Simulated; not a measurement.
Candidate structures and what became of them. C2H11NSi2, drawn as CC(N)([SiH3])[SiH3]. Multiplicity 1 throughout.

Atoms are numbered as in this geometry, which each start damages in one way:

```xyz
16

C      0.0376     1.5804    -0.3111
C      0.0363     0.1422     0.2189
N      0.4721     0.1305     1.6176
Si     1.1717    -0.9298    -0.8399
Si    -1.7056    -0.5588     0.1073
H     -0.6268     2.2208     0.3085
H      1.0628     2.0077    -0.2724
H     -0.3173     1.6157    -1.3641
H      0.4977    -0.8562     1.9661
H      1.4504     0.4974     1.6778
H      0.7084    -0.9100    -2.2355
H      1.1543    -2.3116    -0.3372
H      2.5431    -0.4039    -0.7734
H     -2.6152     0.2586     0.9236
H     -1.7131    -1.9421     0.6062
H     -2.1563    -0.5410    -1.2924
```
Charge 0, spin multiplicity 1.

The numbers are results of PBE0/def2-TZVP, restricted, not measurements.

```tsv
	start	first stationary point	final structure	point group	ΔE (kcal/mol)
A	positions of C1 and N3 exchanged	very flat minimum	complex of C2H8Si2 + H3N (closest contact N···H 3.0 Å), C=C([SiH3])[SiH3].N	C1	11.2
B	bond Si5-H15 stretched by 0.9 A	minimum	same bonds; against C: another conformation, C–C–N–H torsions 59/178° against 60°	C1	0.4
C	every atom displaced at random, sigma 0.30 A	minimum	same bonds	Cs	0.0
D	positions of C1 and Si5 exchanged	minimum	same bonds; against C: another conformation, C–C–N–H torsions 59/178° against 60°	C1	0.4
E	all coordinates scaled by 0.85	minimum	same bonds; against C: another conformation, C–C–N–H torsions 59/178° against 60°	C1	0.4
```

ΔE is the electronic energy of the final structure above the lowest one found. Bonds are judged by distance (1.2 times the sum of covalent radii, 1.32 for bridging hydrogen, 1.5 where pieces are held stiffly; atoms across a flat four-ring of two O, N, S or halogen bridges, and doubly bridged s-block atoms, are not joined). An optimiser finds the nearest stationary point, so a lower structure may exist.
A: Distances between the pieces and their soft modes are only loosely converged.
